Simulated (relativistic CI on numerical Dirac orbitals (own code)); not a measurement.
## Calculated levels, Lr57+

These numbers are calculated, not measured: Dirac-Coulomb-Breit CI, orbitals from a KLI potential per configuration, model QED, unscaled Slater integrals (own radial code, finite nucleus).

CI space (outside the closed core [Ar] 3d10): 4s2.4p6.4d10, 4s2.4p6.4d9.4f, 4s2.4p5.4d10.4f, 4s.4p6.4d10.4f, 4s2.4p6.4d9.5s, 4s2.4p6.4d9.5p, 4s2.4p6.4d9.5d, 4s2.4p5.4d10.5s, 4s2.4p6.4d9.5f, 4s2.4p5.4d10.5p, 4s2.4p6.4d9.5g, 4s2.4p6.4d9.6s, 4s2.4p5.4d10.5d, 4s.4p6.4d10.5s, 4s2.4p6.4d9.6p, 4s2.4p5.4d10.5f, 4s2.4p6.4d9.6d, 4p6.4d10.4f2, 4p6.4d9.4f3, 4p5.4d10.4f3, 4p6.4d9.4f2.5s, 4p6.4d9.4f2.5p, 4p6.4d9.4f2.5d. Double excitations out of closed p, d and f shells are left out; levels of such configurations are missing from the list, as are those of other unlisted configurations, and high levels can miss mixing partners. These lack a partner that the ground configuration has and come out too high: 4s2.4p5.4d10.5s, 4s2.4p6.4d9.5f, 4s2.4p5.4d10.5p, 4s2.4p6.4d9.5g, 4s2.4p6.4d9.6s.

| No. | Configuration | Term | J | E (eV) | % | Landé g | Lifetime (s) |
| --- | --- | --- | --- | --- | --- | --- | --- |
| 1 | 4s2.4p6.4d10 | 1S | 0 | 0.00 | 100 |  |  |
| 2 | 4s2.4p6.4d9.4f | 3P° | 0 | 332.37 | 100 |  |  |
| 3 | 4s2.4p6.4d9.4f | 3P° | 1 | 338.27 | 69 | 1.182 | 2.98e-10 |
| 4 | 4s2.4p6.4d9.4f | 3H° | 5 | 343.64 | 54 | 1.017 |  |
| 5 | 4s2.4p6.4d9.4f | 3D° | 2 | 345.30 | 53 | 1.063 | 1.93e-04 |
| 6 | 4s2.4p6.4d9.4f | 3F° | 3 | 349.72 | 55 | 1.046 | 1.76e-03 |
| 7 | 4s2.4p6.4d9.4f | 3G° | 4 | 350.62 | 50 | 1.018 | 1.11e-03 |
| 8 | 4s2.4p6.4d9.4f | 3H° | 6 | 370.20 | 100 | 1.158 | 8.46e-06 |
| 9 | 4s2.4p6.4d9.4f | 1D° | 2 | 372.03 | 51 | 1.117 | 1.72e-06 |
| 10 | 4s2.4p6.4d9.4f | 3F° | 4 | 378.58 | 66 | 1.151 | 6.44e-06 |
| 11 | 4s2.4p6.4d9.4f | 3G° | 5 | 381.39 | 82 | 1.155 | 5.29e-06 |
| 12 | 4s2.4p6.4d9.4f | 3D° | 3 | 382.52 | 47 | 1.128 | 3.79e-06 |
| 13 | 4s2.4p6.4d9.4f | 3D° | 1 | 396.83 | 57 | 0.840 | 8.67e-13 |
| 14 | 4s2.4p6.4d9.4f | 3H° | 4 | 439.42 | 82 | 0.827 | 1.37e-07 |
| 15 | 4s2.4p6.4d9.4f | 3F° | 2 | 443.11 | 51 | 0.865 | 1.33e-07 |
| 16 | 4s2.4p6.4d9.4f | 3G° | 3 | 451.44 | 69 | 0.825 | 1.26e-07 |
| 17 | 4s2.4p6.4d9.4f | 3P° | 2 | 466.53 | 45 | 1.253 | 1.42e-07 |
| 18 | 4s2.4p6.4d9.4f | 3H° | 5 | 471.59 | 45 | 1.034 | 1.23e-07 |
| 19 | 4s2.4p6.4d9.4f | 3F° | 3 | 476.45 | 41 | 1.131 | 1.25e-07 |
| 20 | 4s2.4p6.4d9.4f | 3G° | 4 | 478.13 | 47 | 1.065 | 1.26e-07 |
| 21 | 4s2.4p6.4d9.4f | 1P° | 1 | 492.68 | 84 | 0.952 | 8.59e-14 |
| 22 | 4s2.4p5.4d10.4f | 3D | 1 | 752.38 | 100 | 0.491 | 2.97e-13 |
| 23 | 4s2.4p5.4d10.4f | 3G | 4 | 760.08 | 55 | 1.027 | 2.85e-13 |
| 24 | 4s2.4p5.4d10.4f | 3D | 2 | 761.01 | 57 | 0.950 | 2.90e-13 |
| 25 | 4s2.4p5.4d10.4f | 3F | 3 | 765.29 | 51 | 0.992 | 2.85e-13 |
| 26 | 4s2.4p5.4d10.4f | 3G | 5 | 786.31 | 100 | 1.191 | 2.88e-13 |
| 27 | 4s2.4p5.4d10.4f | 1F | 3 | 791.57 | 45 | 1.130 | 2.91e-13 |
| 28 | 4s2.4p5.4d10.4f | 3F | 4 | 796.97 | 71 | 1.170 | 2.82e-13 |
| 29 | 4s2.4p5.4d10.4f | 1D | 2 | 798.70 | 63 | 0.979 | 3.01e-13 |
| 30 | 4s2.4p6.4d9.5s | 3D | 3 | 1027.15 | 100 | 1.324 | 1.95e-08 |
| 31 | 4s2.4p6.4d9.5s | 1D | 2 | 1029.08 | 58 | 1.059 | 1.75e-10 |
| 32 | 4s2.4p6.4d9.5p | 3P° | 2 | 1122.66 | 50 | 1.287 | 1.72e-11 |
| 33 | 4s2.4p6.4d9.5p | 3F° | 3 | 1123.90 | 45 | 1.100 | 1.66e-11 |
| 34 | 4s2.4p6.4d9.5s | 3D | 1 | 1125.29 | 100 | 0.487 | 9.27e-09 |
| 35 | 4s2.4p6.4d9.5s | 3D | 2 | 1126.58 | 58 | 1.087 | 2.11e-10 |
| 36 | 4s2.4p6.4d9.5p | 3F° | 2 | 1221.02 | 76 | 0.753 | 1.67e-11 |
| 37 | 4s2.4p6.4d9.5p | 3D° | 1 | 1224.33 | 49 | 0.832 | 8.18e-14 |
| 38 | 4s2.4p5.4d10.4f | 3G | 3 | 1283.55 | 73 | 0.817 | 3.78e-14 |
| 39 | 4s2.4p5.4d10.4f | 3F | 2 | 1293.87 | 44 | 0.878 | 3.83e-14 |
| 40 | 4s2.4p5.4d10.4f | 3D | 3 | 1313.65 | 53 | 1.191 | 3.87e-14 |
| 41 | 4s2.4p5.4d10.4f | 3G | 4 | 1316.58 | 41 | 1.075 | 3.76e-14 |
| 42 | 4s2.4p6.4d9.5p | 3F° | 4 | 1339.31 | 100 | 1.242 | 4.79e-13 |
| 43 | 4s2.4p6.4d9.5p | 1D° | 2 | 1340.54 | 47 | 1.200 | 5.26e-13 |
| 44 | 4s2.4p6.4d9.5p | 1P° | 1 | 1340.89 | 59 | 1.111 | 5.59e-14 |
| 45 | 4s2.4p6.4d9.5p | 3D° | 3 | 1344.27 | 71 | 1.231 | 4.57e-13 |
| 46 | 4s2.4p6.4d9.5p | 3P° | 0 | 1434.34 | 100 |  | 5.00e-13 |
| 47 | 4s2.4p6.4d9.5p | 3P° | 1 | 1437.06 | 39 | 1.026 | 3.82e-13 |
| 48 | 4s2.4p5.4d10.5s | 3P° | 2 | 1438.13 | 42 | 1.226 | 4.04e-13 |
| 49 | 4s2.4p6.4d9.5p | 3F° | 3 | 1438.91 | 53 | 1.059 | 4.73e-13 |
| 50 | 4s2.4p5.4d10.5s | 3P° | 2 | 1446.43 | 56 | 1.319 | 2.60e-13 |
| 51 | 4s2.4p5.4d10.5s | 1P° | 1 | 1447.72 | 56 | 1.156 | 3.87e-14 |
| 52 | 4s2.4p6.4d9.5d | 3P | 1 | 1475.83 | 44 | 1.565 | 1.91e-13 |
| 53 | 4s2.4p6.4d9.5d | 3G | 4 | 1482.73 | 51 | 1.038 | 1.50e-13 |
| 54 | 4s2.4p6.4d9.5d | 3D | 2 | 1482.85 | 49 | 1.176 | 1.63e-13 |
| 55 | 4s2.4p6.4d9.5d | 3F | 3 | 1486.20 | 49 | 1.079 | 1.46e-13 |
| 56 | 4s.4p6.4d10.4f | 3F° | 2 | 1491.57 | 100 | 0.658 | 5.38e-14 |
| 57 | 4s.4p6.4d10.4f | 3F° | 3 | 1494.83 | 71 | 1.049 | 5.35e-14 |
| 58 | 4s2.4p6.4d9.5d | 1P | 1 | 1521.34 | 55 | 1.147 | 2.95e-13 |
| 59 | 4s.4p6.4d10.4f | 3F° | 4 | 1521.35 | 100 | 1.241 | 5.37e-14 |
| 60 | 4s2.4p6.4d9.5d | 3G | 5 | 1523.25 | 100 | 1.193 | 2.83e-13 |
| 61 | 4s2.4p6.4d9.5d | 3D | 3 | 1526.61 | 61 | 1.189 | 2.76e-13 |
| 62 | 4s2.4p6.4d9.5d | 1D | 2 | 1527.03 | 48 | 1.186 | 2.72e-13 |
| 63 | 4s.4p6.4d10.4f | 1F° | 3 | 1527.74 | 71 | 1.016 | 5.38e-14 |
| 64 | 4s2.4p6.4d9.5d | 3F | 4 | 1528.33 | 81 | 1.194 | 2.74e-13 |
| 65 | 4s2.4p5.4d10.5p | 3D | 2 | 1540.06 | 48 | 1.148 | 2.19e-13 |
| 66 | 4s2.4p5.4d10.5p | 3P | 1 | 1540.74 | 46 | 1.496 | 1.82e-13 |
| 67 | 4s2.4p6.4d9.5d | 3P | 0 | 1542.33 | 76 |  | 2.54e-13 |
| 68 | 4s2.4p6.4d9.5d | 3G | 3 | 1580.64 | 82 | 0.790 | 1.52e-13 |
| 69 | 4s2.4p6.4d9.5d | 3D | 1 | 1580.70 | 53 | 0.814 | 1.51e-13 |
| 70 | 4s2.4p6.4d9.5d | 3F | 2 | 1585.65 | 65 | 0.798 | 1.43e-13 |

Energies count from the lowest computed level; ° marks odd parity; lifetimes are radiative, by E1, M1, E2, M2, E3 decay to levels of this space only; some are left blank where a channel outside the calculation adds to the decay or the decay crosses a small, uncertain gap.

The mean weight of the leading LS term, summed over parents, in these 70 levels is 64 %, and that of the leading jj configuration (from the same eigenvectors) 97 %, so jj coupling describes them better and the LS labels are nominal.

At this charge energies of transitions that change n are usually good to better than 1 %, and those within a shell (Δn = 0) to a few per cent.

LS names give the leading component of a level, which can be under half, so a name can repeat, a term be missing and a line seem to break the LS rules.

Timing: the calculation behind this needed 4.1 s on one thread of Arm Neoverse V1. The host was shared with other jobs, which can slow a run.
